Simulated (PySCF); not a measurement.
The PySCF input:
```python
from pyscf import gto, scf, dft

mol = gto.Mole()
mol.atom = '''
    I    -0.00000000   -0.00000000   -1.58419703
    I     0.00000000    0.00000000    1.58419703
'''
mol.basis = '6-311g**'
mol.spin = 2
mol.verbose = 4
mol.build()

mf = dft.UKS(mol)
mf.xc = 'pbe0'
mf.kernel()
```

Question: Give the <S^2> at the level PBE0/6-311G** (PySCF).

Answer: 2.005

Question: What is the computed dipole moment (PBE0/6-311G**)?

Answer: 0.00 D

Question: What is the computed number of basis functions (PBE0/6-311G**)?

Answer: 124

Question: What is the computed total energy (PBE0/6-311G**)?

Answer: -13838.175553 Ha

Question: What is the computed HOMO energy (PBE0/6-311G**)?

Answer: -7.26 eV

Question: Estimate the Mulliken (on the basis functions themselves) charges in atom order that PBE0/6-311G** returns for this input.

Answer: I1 0.00, I2 0.00

These values belong to triplet I2 (`mol.spin = 2`), an excited state: the molecule's ground state is a closed-shell singlet. The run is all-electron and non-relativistic.
